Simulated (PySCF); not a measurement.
Structure with atom numbers: `[CH2:1]=[CH:2][N:3]([SiH3:4])[GeH3:5]`. Hydrogens are named by the atom that carries them. Ha(C1) is cis to N3; Hb(C1) is trans to N3.

Geometry: PBE0-D3(BJ)/def2-SVP; GIAO shifts from PySCF, gas phase, non-relativistic, averaged over equivalent atoms.

At PBE0/pcSseg-1 (161 basis functions, 21 s wall time on 1 thread of an Arm Neoverse V2, shared host):
```
 atoms  δ (ppm)
    C2    149.1
    C1     94.7
    N3     57.6
   Si4    -40.7
   Ge5   -150.1
 H(C2)     6.41
H(Ge5)     4.74
H(Si4)     4.72
Hb(C1)     4.32
Ha(C1)     4.04
```

Referencing at the same level of theory: TMS for 13C (184.41 ppm) and 29Si (351.99 ppm) and 1H (31.27 ppm); 15N (265.67 ppm) against NH3; 73Ge (1330.28 ppm) against GeMe4.

Task: Estimate the result of repeating the calculation with B3LYP/pcSseg-2.

Result: 
```json
{"atoms": "C2", "δ at B3LYP/pcSseg-2": "153.9", "change": "+4.8"}
{"atoms": "C1", "δ at B3LYP/pcSseg-2": "95.1", "change": "+0.4"}
{"atoms": "N3", "δ at B3LYP/pcSseg-2": "64.9", "change": "+7.3"}
{"atoms": "Si4", "δ at B3LYP/pcSseg-2": "-48.0", "change": "-7.3"}
{"atoms": "Ge5", "δ at B3LYP/pcSseg-2": "-157.0", "change": "-6.9"}
{"atoms": "H(C2)", "δ at B3LYP/pcSseg-2": "6.66", "change": "+0.25"}
{"atoms": "H(Ge5)", "δ at B3LYP/pcSseg-2": "4.75", "change": "+0.01"}
{"atoms": "H(Si4)", "δ at B3LYP/pcSseg-2": "4.74", "change": "+0.02"}
{"atoms": "Hb(C1)", "δ at B3LYP/pcSseg-2": "4.18", "change": "-0.14"}
{"atoms": "Ha(C1)", "δ at B3LYP/pcSseg-2": "3.98", "change": "-0.06"}
```

δ = σ(ref) − σ, references computed at the same level: TMS for 13C (179.19 ppm), 29Si (324.61 ppm), 1H (31.39 ppm); NH3 for 15N (258.52 ppm); 73Ge (1293.09 ppm) vs GeMe4.

The largest change is at Si4 (silicon bonded to N, 3 H). Cost: 340 basis functions, 71 s wall time on 1 thread of an Arm Neoverse V2, shared host.

Relativistic effects, spin–orbit coupling among them, are left out; they matter for Ge and for the light atoms bonded to it. Experimental scales use liquid or dissolved standards, which lie at an offset from isolated NH3 (liquid NH3: subtract about 20 ppm).
